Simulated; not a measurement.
The numbers below are computed, except where a source is named.
Valence configurations of neutral protactinium (all share [Rn]). Code: a radial shooting solver on a logarithmic mesh with Libxc functionals. Model: scalar-relativistic Kohn-Sham, LDA (Slater exchange, Perdew-Wang correlation), spin-polarised, spherical densities, finite nucleus; open shells are filled with parallel spins first (spin-orbit coupling, left out, can overturn this in heavy ions); Fermi nuclear charge, rms radius 5.6995 fm. Energies are relative to 5f2 6d1 7s2; eigenvalues in eV for spin up.

valence              E (eV)  moment (Bohr magnetons)   e(5f)   e(6d)   e(7p)   e(7s)
5f2 6d1 7s2           0.000                        3  -2.918  -2.788       -  -4.512
5f1 6d2 7s2           1.092                        3  -5.621  -3.620       -  -4.936
6d3 7s2               4.185                        3       -  -4.465       -  -5.303
5f1.5 6d1.5 7s2       0.311                        3  -4.231  -3.200       -  -4.731
5f1 6d1 7s2 7p1       3.655                        3  -8.084  -5.296  -2.324  -6.179
5f1.5 6d1 7s2 7p0.5   1.303                        3  -5.419  -4.019  -1.851  -5.355
5f3 6d1 7s1           1.985                        5  -0.268  -1.952       -  -4.112
5f2 6d1 7s1.5 7p0.5   1.273                        4  -3.577  -3.393  -1.767  -5.061
5f2 6d1 7s1 7p1       2.396                        5  -4.157  -3.923  -2.119  -5.534
5f2 7s2 7p1           1.801                        3  -5.202       -  -2.181  -5.705

NIST lists [Rn] 5f2 6d1 7s2 as the ground configuration; this level of theory agrees among the configurations tried. The energies are those of spherical high-spin densities, not of single terms.

Time and hardware: 10 timed runs behind this needed 0.32 to 0.5 s of wall time each (median 0.34 s), on one thread (processor not recorded).
